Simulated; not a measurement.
Values are calculated unless marked as measured or tabulated.
Bk, configuration [Hg] 5f9 6p5.5 7s2 6d0.5 (fractional occupations, a model configuration).

Level of theory: scalar-relativistic Kohn-Sham, r2SCAN, spin-unpolarised, spherical densities, finite nucleus; meta-GGA in the generalised Kohn-Sham scheme; Fermi nuclear charge, rms radius 5.82 fm (estimated from 0.836 A^(1/3) + 0.57 fm) (a radial shooting solver on a logarithmic mesh with Libxc functionals).

Energy parts (hartree):
| part | energy |
|---|---|
| total | -32051.4435 |
| kinetic | 38548.8193 |
| electron-nucleus | -81917.7274 |
| Hartree | 11837.4013 |
| exchange-correlation | -519.9368 |

Orbitals (lengths in bohr, moments of r in powers of bohr; <r^-3> diverges for s and p1/2; r(max) is where P^2 peaks; r(90%) holds 90 % of the orbital's charge):
| orbital | occ. | eigenvalue (hartree) | <1/r> | r(max) | r(90%) | <r^-3> |
|---|---|---|---|---|---|---|
| 1s | 2 | -4858.396 | 135.3 | 0.007358 | 0.0235 | - |
| 2s | 2 | -928.7778 | 31.95 | 0.04442 | 0.0828 | - |
| 2p | 6 | -756.6634 | 25.86 | 0.03857 | 0.0819 | 59730 |
| 3s | 2 | -239.0722 | 11.73 | 0.1261 | 0.201 | - |
| 3p | 6 | -191.7370 | 10.03 | 0.1302 | 0.212 | 14820 |
| 3d | 10 | -153.8081 | 9.234 | 0.1069 | 0.200 | 1561 |
| 4s | 2 | -63.11966 | 5.128 | 0.2802 | 0.420 | - |
| 4p | 6 | -47.64343 | 4.454 | 0.3018 | 0.459 | 4010 |
| 4d | 10 | -33.12982 | 4.018 | 0.3045 | 0.486 | 389.4 |
| 4f | 14 | -18.19843 | 3.676 | 0.2624 | 0.495 | 88.76 |
| 5s | 2 | -14.38475 | 2.341 | 0.5756 | 0.850 | - |
| 5p | 6 | -9.50298 | 2.006 | 0.6413 | 0.967 | 992.3 |
| 5d | 10 | -4.61043 | 1.682 | 0.7170 | 1.15 | 80.69 |
| 6s | 2 | -2.09703 | 0.9945 | 1.215 | 1.90 | - |
| 6p | 5.5 | -0.95002 | 0.7724 | 1.467 | 2.43 | 151.3 |
| 5f | 9 | -0.18464 | 1.105 | 0.8948 | 1.99 | 8.944 |
| 7s | 2 | -0.16244 | 0.3168 | 3.331 | 5.79 | - |
| 6d | 0.5 | -0.04765 | 0.3918 | 2.300 | 5.59 | 3.572 |
| 7p | 0 | -0.03196 | 0.2160 | 4.653 | 8.85 | 8.921 |

The highest occupied level is 6d at -1.297 eV. The electron density at the nucleus is 1.054e+07 e/bohr^3 (large components only).

The run behind this took 0.16 s of wall time on one thread (processor not recorded).
